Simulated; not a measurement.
Series CuX(py): PBE-D4/def2-SVP single points on relaxed structures, gas phase. Binding counts from free atoms in the multiplicity of their measured ground term, without zero-point energy. Names give formal oxidation states. The structures are stationary points that may keep the symmetry of their start. Remarks come from the PBE and PBE0 runs and from stability tests at other levels; not every state was tested.

Estimate the order by gap (eV), lowest first.
A. Cu(py)(CF3) (C6H5CuF3N) (singlet)
B. Cu(py)(OtBu) (C9H14CuNO) (singlet)
C. Cu(py)(NH2) (C5H7CuN2) (singlet)
D. Cu(py)(NCS) (C6H5CuN2S) (singlet)

C (1.08), D (1.14), B (1.29), A (1.52).

In full:

```tsv
species	atoms	state	geometry	HOMO (eV)	LUMO (eV)	gap (eV)	binding per atom (eV)	point group (within 0.1 Å)	remarks
Cu(py)(NH2) (C5H7CuN2)	15	singlet	B3LYP-D4/def2-SVP	-3.49	-2.41	1.08	4.65	Cs	restricted SCF unstable in HF
Cu(py)(NCS) (C6H5CuN2S)	15	singlet	r2SCAN-D4/def2-SVP	-4.35	-3.21	1.14	5.08	C2v	restricted SCF unstable in HF
Cu(py)(CF3) (C6H5CuF3N)	16	singlet	PBE-D4/def2-SVP	-4.64	-3.12	1.52	4.89	–	restricted SCF unstable in HF
Cu(py)(OtBu) (C9H14CuNO)	26	singlet	PBE-D4/def2-SVP	-4.01	-2.71	1.29	4.61	–	restricted SCF unstable in HF
```

The gap (eV) runs from 1.08 (Cu(py)(NH2)) to 1.52 (Cu(py)(CF3)).

Run times: 13 of the runs behind this (inputs of 15 to 26 atoms) needed 3.4 to 73 s of wall time each (median 8 s), on 2 to 4 threads of AMD EPYC 7R13 or Arm Neoverse V1, plus one NVIDIA H100 GPU for 6 of the runs. The hosts and some GPUs were shared with other jobs. The program was a development build.
